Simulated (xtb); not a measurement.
xtb input (GFN2-xTB):

```bash
xtb mol.xyz --gfn 2 --ohess tight --chrg 0 --uhf 1
```
mol.xyz:
```
9

C     -1.39969995     0.02461232     0.01457944
C     -0.21936939    -0.98556917     0.04697648
C      1.05024168    -0.68558680     0.01264062
C      1.63061845     0.67350225    -0.02993630
N      2.07826834     1.70335273    -0.15409112
H     -0.99459611     1.07889972     0.02084845
H     -2.02048435    -0.19850853    -0.85972297
H     -1.94854551    -0.12396253     0.92753340
H      1.84387020    -1.52243132     0.01748680
```

Output:

```
           -------------------------------------------------
          |                Calculation Setup                |
           -------------------------------------------------

           -------------------------------------------------
          |                 G F N 2 - x T B                 |
           -------------------------------------------------

        Reference                      10.1021/acs.jctc.8b01176
      * Hamiltonian:
        H0-scaling (s, p, d)           1.850000    2.230000    2.230000
        zeta-weighting                 0.500000
      * Dispersion:
        s8                             2.700000
        a1                             0.520000
        a2                             5.000000
        s9                             5.000000
      * Repulsion:
        kExp                           1.500000    1.000000
        rExp                           1.000000
      * Coulomb:
        alpha                          2.000000
        third order                    shell-resolved
        anisotropic                    true
        a3                             3.000000
        a5                             4.000000
        cn-shift                       1.200000
        cn-exp                         4.000000
        max-rad                        5.000000

          ...................................................
          :                      SETUP                      :
          :.................................................:
          :  # basis functions                  24          :
          :  # atomic orbitals                  24          :
          :  # shells                           14          :
          :  # electrons                        25          :
          :  max. iterations                   250          :
          :  Hamiltonian                  GFN2-xTB          :
          :  restarted?                      false          :
          :  GBSA solvation                  false          :
          :  PC potential                    false          :
          :  electronic temp.          300.0000000     K    :
          :  accuracy                    1.0000000          :
          :  -> integral cutoff          0.2500000E+02      :
          :  -> integral neglect         0.1000000E-07      :
          :  -> SCF convergence          0.1000000E-05 Eh   :
          :  -> wf. convergence          0.1000000E-03 e    :
          :  Broyden damping             0.4000000          :
          :  net charge                          0          :
          :  unpaired electrons                  1          :
          ...................................................

 iter      E             dE          RMSdq      gap      omega  full diag
   1    -13.5719099 -0.135719E+02  0.631E+00    2.98       0.0  T
   2    -13.5788612 -0.695131E-02  0.425E+00    2.83       1.0  T
   3    -13.5668731  0.119880E-01  0.274E+00    2.70       1.0  T
   4    -13.6059914 -0.391183E-01  0.397E-01    2.67       1.0  T
   5    -13.6063006 -0.309154E-03  0.260E-01    2.61       1.0  T
   6    -13.6066790 -0.378359E-03  0.874E-02    2.66       1.0  T
[...]
     2   6 C        3   6 C                                       1.3082469 (max)
     4   6 C        5   7 N                                       1.1466701
     1   6 C        6   1 H                                       1.0977726
     1   6 C        7   1 H                                       1.0909478
     1   6 C        8   1 H                                       1.0909012
Molecule has the following symmetry elements: (sigma)
It seems to be the Cs point group
     3   6 C        9   1 H                                       1.0834808 (min)

 * 3 distinct bonds (by element types)

   Z      Z             #   av. dist./Å        max./Å        min./Å
   1 H    6 C           4     1.0907756     1.0977726     1.0834808
   6 C    6 C           1     1.3082469     1.3082469     1.3082469
   6 C    7 N           1     1.1466701     1.1466701     1.1466701

           -------------------------------------------------
          |               Frequency Printout                |
           -------------------------------------------------
 projected vibrational frequencies (cm⁻¹)
eigval :       -0.00    -0.00    -0.00     0.00     0.00     0.00
eigval :       83.71   107.76   263.21   298.40   440.44   569.52
eigval :      749.19   918.06  1000.01  1009.69  1039.91  1212.52
eigval :     1368.12  1418.58  1432.94  1739.63  2358.23  2883.26
eigval :     2988.05  2997.31  3012.17
 reduced masses (amu)
   1: 11.43   2: 11.42   3: 12.57   4:  8.89   5: 10.74   6: 12.60   7:  1.46   8: 11.00
   9: 10.99  10: 10.78  11:  9.60  12: 11.18  13:  4.54  14: 10.71  15:  6.88  16:  4.24
  17:  5.92  18:  5.43  19:  3.17  20:  1.54  21:  1.59  22: 11.86  23: 12.80  24:  1.72
  25:  1.93  26:  1.44  27:  1.80
 IR intensities (km·mol⁻¹)
   1:  0.19   2:  1.55   3:  2.52   4:  0.31   5:  0.87   6:  1.61   7:  0.08   8:  5.76
   9: 14.27  10: 10.18  11:  0.70  12: 13.26  13: 27.00  14: 15.75  15:  2.29  16:  7.90
  17: 15.50  18:  2.31  19: 11.54  20: 10.10  21: 16.38  22:154.41  23:236.42  24:  9.69
  25: 10.90  26:  8.03  27:  3.93
 Raman intensities (Ä⁴*amu⁻¹)
   1:  0.00   2:  0.00   3:  0.00   4:  0.00   5:  0.00   6:  0.00   7:  0.00   8:  0.00
   9:  0.00  10:  0.00  11:  0.00  12:  0.00  13:  0.00  14:  0.00  15:  0.00  16:  0.00
  17:  0.00  18:  0.00  19:  0.00  20:  0.00  21:  0.00  22:  0.00  23:  0.00  24:  0.00
  25:  0.00  26:  0.00  27:  0.00
 output can be read by thermo (or use thermo option).
 writing <g98.out> molden fake output.
 recommended (thermochemical) frequency scaling factor: 1.0
           -------------------------------------------------
          |             Thermodynamic Functions             |
           -------------------------------------------------

cs  symmetry found (for desy threshold:  0.10E+00) used in thermo

          ...................................................
          :                      SETUP                      :
          :.................................................:
          :  # frequencies                          21      :
          :  # imaginary freq.                       0      :
          :  linear?                             false      :
          :  only rotor calc.                    false      :
          :  symmetry                               cs      :
          :  rotational number                       1      :
          :  scaling factor                  1.0000000      :
          :  rotor cutoff                   50.0000000 cm⁻¹ :
          :  imag. cutoff                  -20.0000000 cm⁻¹ :
          :.................................................:

    mode    ω/cm⁻¹     T·S(HO)/kcal·mol⁻¹    T·S(FR)/kcal·mol⁻¹   T·S(vib)
   ------------------------------------------------------------------------
       1     83.71    -1.13352 ( 88.71%)    -0.90339 ( 11.29%)    -1.10754
       2    107.76    -0.98655 ( 95.57%)    -0.82871 (  4.43%)    -0.97956
       3    263.21    -0.48908 ( 99.87%)    -0.56436 (  0.13%)    -0.48918
       4    298.40    -0.42511 ( 99.92%)    -0.52720 (  0.08%)    -0.42519
   ------------------------------------------------------------------------

   temp. (K)  partition function   enthalpy   heat capacity  entropy
                                   cal/mol     cal/K/mol   cal/K/mol   J/K/mol
 298.15  VIB   17.6                 1954.448     12.485     12.140
         ROT  0.774E+05              888.752      2.981     25.350
         INT  0.136E+07             2843.200     15.466     37.491
         TR   0.520E+27             1481.254      4.968     38.466
Note: The following floating-point exceptions are signalling: IEEE_UNDERFLOW_FLAG IEEE_DENORMAL
normal termination of xtb
         TOT                        4324.4539    20.4337    75.9564   317.8014

       T/K    H(0)-H(T)+PV         H(T)/Eh          T*S/Eh         G(T)/Eh
   ------------------------------------------------------------------------
    298.15    0.689146E-02    0.704312E-01    0.360893E-01    0.343419E-01
   ------------------------------------------------------------------------

         :::::::::::::::::::::::::::::::::::::::::::::::::::::
         ::                  THERMODYNAMIC                  ::
         :::::::::::::::::::::::::::::::::::::::::::::::::::::
         :: total free energy         -13.328695697912 Eh   ::
         ::.................................................::
         :: total energy              -13.363037592199 Eh   ::
         :: zero point energy           0.063539755675 Eh   ::
         :: G(RRHO) w/o ZPVE           -0.029197861388 Eh   ::
         :: G(RRHO) contrib.            0.034341894287 Eh   ::
         :::::::::::::::::::::::::::::::::::::::::::::::::::::

optimized geometry written to: xtbopt.xyz

           -------------------------------------------------
          | TOTAL ENERGY              -13.363037592199 Eh   |
          | TOTAL ENTHALPY            -13.292606380571 Eh   |
          | TOTAL FREE ENERGY         -13.328695697912 Eh   |
          | GRADIENT NORM               0.000236889997 Eh/α |
          | HOMO-LUMO GAP               2.093403445260 eV   |
           -------------------------------------------------

------------------------------------------------------------------------
------------------------------------------------------------------------
 total:
 SCF:
 ANC optimizer:
 analytical hessian:
```
